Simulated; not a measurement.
Values are calculated unless marked as measured or tabulated.
All-electron atom: U XXIV in [Xe] 4f14 5d1. Level of theory: scalar-relativistic Kohn-Sham, r2SCAN, spin-polarised, spherical densities, finite nucleus; open shells are filled with parallel spins first (spin-orbit coupling, left out, can overturn this in heavy ions); meta-GGA in the generalised Kohn-Sham scheme; Fermi nuclear charge, rms radius 5.8571 fm (a radial shooting solver on a logarithmic mesh with Libxc functionals).

Unscreened Slater integrals over Kohn-Sham orbitals (cm^-1). They are taken over the spin-up orbitals.

integral    value
F0(5d,5d)  258150
F2(5d,5d)  137790
F4(5d,5d)   95422
F0(5d,5p)  269110
F2(5d,5p)  143100
G1(5d,5p)  179880
G3(5d,5p)  114890
F0(5d,5s)  278700
G2(5d,5s)  131110
F0(5d,4f)  321450
F2(5d,4f)   96734
F4(5d,4f)   49071
G1(5d,4f)   28320
G3(5d,4f)   30256
G5(5d,4f)   25515
F0(5p,5p)  282300
F2(5p,5p)  152960
F0(5p,5s)  294070
G1(5p,5s)  196840
F0(5p,4f)  344650
F2(5p,4f)  112620
G2(5p,4f)   35036
G4(5p,4f)   32541
F0(5s,5s)  308330
F0(5s,4f)  369930
G3(5s,4f)   43461
F0(4f,4f)  572370
F2(4f,4f)  296690
F4(4f,4f)  191950
F6(4f,4f)  139890

Derived for the open shells (J is the average intra-shell exchange parameter used in DFT+U). 5d: Racah B = F2/49 - 5 F4/441 = 1730 cm^-1, C = 35 F4/441 = 7573 cm^-1, C/B = 4.38, F4/F2 = 0.692, J = (F2 + F4)/14 = 16660 cm^-1.

The calculation behind this needed 0.24 s of wall time on one thread (processor not recorded).
